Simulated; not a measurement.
Question: The table gives one normalised radial function P(r) = r R(r) (large component) of Th80+ in [Ne] (r in bohr). All-electron calculation, Dirac Kohn-Sham, Slater X-alpha with alpha = 0.861, spin-unpolarised, spherical densities, point nucleus. Program: a radial shooting solver on a logarithmic mesh with Libxc functionals.

r          P
0.00117   0.0277
0.001417  0.0394
0.001703  0.0551
0.002064  0.0780
0.002481  0.1083
0.002982  0.1500
0.003613  0.2096
0.004343  0.2872
0.005221  0.3911
0.006326  0.5353
0.007604  0.7162
0.00914   0.9475
0.01107   1.2507
0.01331   1.6050
0.01613   2.0390
0.01939   2.5040
0.0233    2.9895
0.02824   3.4695
0.03394   3.8394
0.0408    4.0472
0.04943   4.0184
0.05942   3.7157
0.07142   3.1588
0.08654   2.3940
0.104     1.6207
0.126     0.9221
0.1515    0.4481
0.1821    0.1759

Which n and l does it have? It may be an empty orbital.

Answer: n = 2, l = 1: the number of nodes gives n - l - 1 = 0, the rise at small r points to l (this Dirac orbital starts as r^gamma with gamma = sqrt((l + 1)^2 - (Z/c)^2) = 1.89; the j = 3/2 orbital of l + 1 starts with the same power, but with a smaller coefficient, and then steepens), and the extent must fit the shell. The curve is that of 2p3/2; the two j differ most near the nucleus, where j = l - 1/2 has the larger amplitude, and in heavy atoms j = l - 1/2 is also the more compact. 2p3/2: eigenvalue -24019 eV, 0 radial nodes, <r> = 0.0561 bohr, 90 % of the charge inside 0.0909 bohr.

The calculation behind this took 0.05 s on one thread (processor not recorded).
